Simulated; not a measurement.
Values are calculated unless marked as measured or tabulated.
Task: These are the eigenvalues of the occupied orbitals of an atom or ion with whole-number occupations (hartree). Level of theory: scalar-relativistic Kohn-Sham, PBEsol, spin-polarised, spherical densities, point nucleus (a radial shooting solver on a logarithmic mesh with Libxc functionals).

1s down: -4864.110
1s up: -4864.110
2s up: -929.2004
2s down: -929.1993
2p up: -755.7559
2p down: -755.7548
3s up: -239.3268
3s down: -239.2990
3p up: -191.8341
3p down: -191.8049
3d up: -154.2342
3d down: -154.2109
4s up: -63.59966
4s down: -63.58089
4p up: -48.13605
4p down: -48.11982
4d up: -33.83455
4d down: -33.81649
4f up: -19.09784
4f down: -19.07035
5s up: -15.28990
5s down: -15.20272
5p up: -10.39444
5p down: -10.28300
5d up: -5.58611
5d down: -5.45480
6s up: -3.08176
6s down: -2.96167
6p up: -1.89612
6p down: -1.80867
5f up: -1.22142
5f down: -1.09264

Which element is it, and in what charge state? The configuration may be excited. Open shells, if any, are filled with parallel spins first.

Result: Z = 97, berkelium, charge +3: Bk3+ in [Rn] 5f8. The list shows which subshells hold electrons but not how many an open one holds; the 1s level, -4864.1 hartree, gives Z - s = 98.6 by -(Z - s)^2/2, which with screening and relativity narrows Z to a few neighbours, and the depths of the outer levels then fix element, charge and occupations together.

The calculation behind this needed 0.36 s of wall time on one thread (processor not recorded).
